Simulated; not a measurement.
Sg21+, configuration [Xe] 4f14 5d10 5f(5/2: 6, 7/2: 0) 6s1 (not the ground configuration).

Calculated with a radial shooting solver on a logarithmic mesh with Libxc functionals: Dirac Kohn-Sham, BLYP, spin-unpolarised, spherical densities, finite nucleus; Fermi nuclear charge, rms radius 5.97 fm (estimated from 0.836 A^(1/3) + 0.57 fm).

Energy parts (eV):
total: -1104583.89
kinetic: 1491234.61
electron-nucleus: -2938180.25
Hartree: 358975.30
exchange-correlation: -16613.55

Orbitals (lengths in bohr, moments of r in powers of bohr; <r^-3> diverges for s and p1/2):
orbital  occ.  eigenvalue (eV)      <r^2>  <r^-3>
1s1/2       2        -165616.8  0.0001705       -
2s1/2       2        -33161.50   0.002446       -
2p1/2       2        -32232.13   0.001613       -
2p3/2       4        -24259.52   0.002763   59910
3s1/2       2        -9095.708    0.01600       -
3p1/2       2        -8650.838    0.01409       -
3p3/2       4        -6747.111    0.02007   15860
3d3/2       4        -6049.338    0.01478    2861
3d5/2       6        -5702.279    0.01632    1996
4s1/2       2        -2853.355    0.07218       -
4p1/2       2        -2640.569    0.07050       -
4p3/2       4        -2108.438    0.09502    4540
4d3/2       4        -1775.158    0.09109   793.6
4d5/2       6        -1684.238    0.09825   535.6
4f5/2       6        -1246.336    0.08576   143.1
4f7/2       8        -1220.121    0.08894   131.1
5s1/2       2        -1039.582     0.2799       -
5p1/2       2        -946.8421     0.2919       -
5p3/2       4        -795.0649     0.3831    1307
5d3/2       4        -656.7829     0.4277   209.6
5d5/2       6        -633.1336     0.4569   140.6
6s1/2       1        -492.0880     0.9558       -
5f5/2       6        -467.1517     0.5645   30.64
5f7/2       0        -461.6416     0.5802   28.02

The highest occupied level is 5f5/2 at -467.15 eV. The density falls to 0.001 e/bohr^3 at r = 1.81 bohr.

Time and hardware: the calculation behind this took 0.23 s (wall time) on one thread (processor not recorded).
